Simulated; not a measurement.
Sg2.5+, configuration [Rn] 5f14 6d2.5 7s1 (fractional occupations, a model configuration).

Calculated with a radial shooting solver on a logarithmic mesh with Libxc functionals: scalar-relativistic Kohn-Sham, PBEsol, spin-unpolarised, spherical densities, point nucleus.

Energy parts (hartree):
| part | energy |
|---|---|
| total | -40523.6652 |
| kinetic | 51887.5858 |
| electron-nucleus | -106391.9555 |
| Hartree | 14586.1665 |
| exchange-correlation | -605.4621 |

Orbitals (lengths in bohr, moments of r in powers of bohr):
orbital  occ.  eigenvalue (hartree)   <1/r>      <r>
1s          2             -6119.009   165.7  0.01081
2s          2             -1213.671   39.02  0.04541
2p          6             -941.4747   29.09  0.04466
3s          2             -320.4613   14.05   0.1180
3p          6             -247.3153   11.34   0.1263
3d         10             -198.5386   10.31   0.1160
4s          2             -89.03682   6.146   0.2524
4p          6             -65.35902   5.113   0.2797
4d         10             -46.77580   4.595   0.2887
4f         14             -28.72651   4.249   0.2763
5s          2             -22.27662   2.880   0.5045
5p          6             -14.54575   2.390   0.5794
5d         10              -7.97937   2.023   0.6617
6s          2              -4.23918   1.252    1.075
6p          6              -2.35307  0.9578    1.357
5f         14              -1.97264   1.523   0.8603
7s          1              -0.96755  0.4909    2.575
6d        2.5              -0.92821  0.6344    1.996

The highest occupied level is 6d at -25.258 eV. The density falls to 0.001 e/bohr^3 at r = 3.94 bohr. Summed over all electrons, <r^2> = 56.99 bohr^2, which gives a Langevin (diamagnetic) susceptibility term of -45.1 x 10^-6 cm^3/mol.

Time and hardware: the calculation behind this took 0.21 s of wall time on one thread (processor not recorded).
